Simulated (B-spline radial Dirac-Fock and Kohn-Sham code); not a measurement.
Scattering functions of Cu⁴⁺

System: the Cu⁴⁺ ion in the configuration [Ar] 3d7.

The run's input, task.json:

```json
{"items": [{
  "Z": 29,
  "q": 4,
  "cfg": [[1, 0, 2], [2, 0, 2], [2, 1, 6], [3, 0, 2], [3, 1, 6], [3, 2, 7]],
  "A": 63,
  "rrms": 3.8823,
  "do": ["scatter"],
  "s": [0.0, 0.04, 0.05, 0.07, 0.08, 0.11, 0.13, 0.17, 0.22, 0.28, 0.35, 0.45, 0.57, 0.72, 0.92, 1.16, 1.48, 1.88, 2.39, 3.04, 3.86, 4.91, 6.24],
  "pz": [0, 0.1, 0.14, 0.2, 0.28, 0.4, 0.56, 0.79, 1.1, 1.6, 2.2, 3.1, 4.4, 6.3, 8.9, 13.0, 18.0, 25.0, 35.0, 50.0, 70.0],
  "hv_scatter": [1000, 8047.8, 10000, 50000, 100000, 200000, 500000, 1000000]
}]}
```

Run with: `python xray_run.py task.json out`

Calculated with a B-spline atomic structure program, using configuration-average Dirac-Fock orbitals. f₀ is the Fourier transform of the spherical electron density, S the Waller-Hartree incoherent function, and s = sin θ/λ.

```csv
s (Å⁻¹),f₀,S
0,25.000,0.000
0.04,24.873,0.129
0.05,24.803,0.200
0.07,24.616,0.388
0.08,24.500,0.503
0.11,24.070,0.926
0.13,23.718,1.266
0.17,22.880,2.053
0.22,21.628,3.174
0.28,19.937,4.607
0.35,17.869,6.266
0.45,15.046,8.457
0.57,12.207,10.728
0.72,9.670,13.042
0.92,7.684,15.344
1.16,6.439,17.245
1.48,5.378,18.983
1.88,4.200,20.533
2.39,2.946,21.860
3.04,1.964,22.838
3.86,1.412,23.510
4.91,1.122,24.033
6.24,0.889,24.455
```

f₀ starts at the number of electrons, 25, and has fallen to half at s ≈ 0.56 Å⁻¹. The sum of ⟨r²⟩ over the electrons is 10.79 bohr².
